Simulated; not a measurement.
The astatine ion At3+, configuration [Hg] 6p2.

All-electron calculation, scalar-relativistic Kohn-Sham, LDA (Slater exchange, Perdew-Wang correlation), spin-unpolarised, spherical densities, point nucleus. Program: a radial shooting solver on a logarithmic mesh with Libxc functionals.

Energy parts (eV):
| part | energy |
|---|---|
| total | -621884.68 |
| kinetic | 710784.60 |
| electron-nucleus | -1556525.31 |
| Hartree | 234693.14 |
| exchange-correlation | -10837.11 |

Orbitals (lengths in bohr, moments of r in powers of bohr; r(90%) holds 90 % of the orbital's charge):
orbital	occ.	eigenvalue (eV)	<r^4>	r(90%)
1s	2	-95901.78	2.952e-07	0.0281
2s	2	-17412.28	0.00004197	0.100
2p	6	-14814.59	0.00003572	0.0961
3s	2	-4271.145	0.001497	0.244
3p	6	-3534.529	0.001701	0.252
3d	10	-2817.743	0.001305	0.237
4s	2	-1028.491	0.03191	0.520
4p	6	-787.2786	0.04324	0.562
4d	10	-519.0392	0.05669	0.604
4f	14	-225.3631	0.08081	0.657
5s	2	-217.0836	0.6856	1.12
5p	6	-147.1958	1.180	1.28
5d	10	-69.7800	3.211	1.65
6s	2	-47.7066	20.69	2.63
6p	2	-32.6663	46.44	3.22

The highest occupied level is 6p at -32.666 eV. For comparison, the ionisation energy in NIST's Atomic Spectra Database is 39.650 eV (semi-empirical). In exact Kohn-Sham theory the highest level is minus the ionisation energy, but local and semilocal functionals leave it too shallow, through self-interaction and a potential that decays too fast; potentials with the right tail come closer. Summed over all electrons, <r^2> = 46.60 bohr^2, which gives a Langevin (diamagnetic) susceptibility term of -36.9 x 10^-6 cm^3/mol. The density falls to 0.001 e/bohr^3 at r = 3.75 bohr.

Beside tabulated values, note that spin-unpolarised runs miss the spin-polarisation part of the exchange energy of open shells, and scalar-relativistic runs lack spin-orbit coupling.

Run time: the calculation behind this took 0.16 s of wall time on one thread (processor not recorded).
